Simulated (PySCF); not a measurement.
Ga(F)(OH)2(OH2) (FGaH4O3), SMILES O.[Ga]([F])([OH])[OH] (of its parts, which are bonded in the computed structure), neutral, multiplicity 1. Atoms are numbered in the order given.

```xyz
9

Ga     0.1475    -0.1176    -0.1250
F      1.2340     1.2090     0.3349
O      0.6489    -1.7859     0.2433
H      1.4127    -1.8396     0.8276
O     -1.0315     0.2149    -1.4381
H     -1.1075    -0.4689    -2.1106
O     -1.2633     0.6579     1.2090
H     -1.9558     0.8757     0.5603
H     -0.8603     1.5019     1.4703
```
Charge 0, spin multiplicity 1.

Coordinates come from a ωB97X-D3(BJ)/def2-SVP optimisation. The structure was generated by enumeration; whether it is a known compound was not checked. Other conformers were not sampled.

Computed with PBE/def2-TZVP (PySCF).

ESP charges are fitted to the potential on shells at 1.4 to 2.0 van der Waals radii. Atomic charges (e):

| atom | ESP fit | Mulliken | meta-Löwdin | IAO | Löwdin |
|---|---|---|---|---|---|
| Ga1 | 0.95 | 0.59 | 1.06 | 1.15 | -0.20 |
| F2 | -0.46 | -0.39 | -0.52 | -0.54 | -0.13 |
| O3 | -0.73 | -0.51 | -0.70 | -0.75 | -0.18 |
| H4 | 0.39 | 0.31 | 0.34 | 0.36 | 0.17 |
| O5 | -0.79 | -0.56 | -0.73 | -0.78 | -0.20 |
| H6 | 0.43 | 0.31 | 0.34 | 0.36 | 0.17 |
| O7 | -0.63 | -0.46 | -0.54 | -0.59 | -0.02 |
| H8 | 0.42 | 0.36 | 0.38 | 0.39 | 0.20 |
| H9 | 0.42 | 0.36 | 0.37 | 0.39 | 0.20 |
